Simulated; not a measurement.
Neutral bohrium inside a hard spherical wall (all orbitals vanish at R), configuration held at [Rn] 5f14 6d5 7s2 and not refilled when levels cross. All-electron calculation, scalar-relativistic Kohn-Sham, PBE, spin-unpolarised, spherical densities, finite nucleus; Fermi nuclear charge, rms radius 5.97 fm (estimated from 0.836 A^(1/3) + 0.57 fm). Program: a radial shooting solver on a logarithmic mesh with Libxc functionals. Eigenvalues in eV, with the zero of energy where the potential of the charges vanishes at infinity; a dash marks a level that is unbound or too diffuse for the functional's potential to be trusted. A positive occupied level is held by the wall or, in an anion where self-interaction has pushed it up, behind a barrier. The pressure on the wall is -dE/dV.

R (bohr)  E (hartree)  kinetic (hartree)    e(6p)    e(5f)   e(7s)   e(6d)  e(7p, empty)  e(7d, empty)  pressure (GPa)
free      -41479.8059          52902.687  -43.744  -36.229  -7.280  -4.426        -1.140             -               0
20        -41479.8059          52902.687  -43.744  -36.229  -7.280  -4.426        -1.140             -        < 0.0001
12        -41479.8059          52902.687  -43.742  -36.227  -7.278  -4.423        -1.096         2.003        0.000375
10        -41479.8057          52902.689  -43.723  -36.207  -7.264  -4.407        -0.980         2.942         0.00692
7         -41479.7948          52902.781  -43.275  -35.744  -6.910  -4.015         0.121         7.220           0.685
4         -41479.1773          52905.942  -36.177  -28.037   1.248   2.886        14.933        36.513             133
3         -41476.8016          52916.229  -25.023  -15.260  22.308  16.622        48.099        85.688            1350
1.5       -41391.2144          53234.798   142.49   120.52  423.80  240.89        542.33        659.34          280000

Timing: 8 timed runs behind this took 0.17 to 0.27 s of wall time each (median 0.21 s), on one thread (processor not recorded).
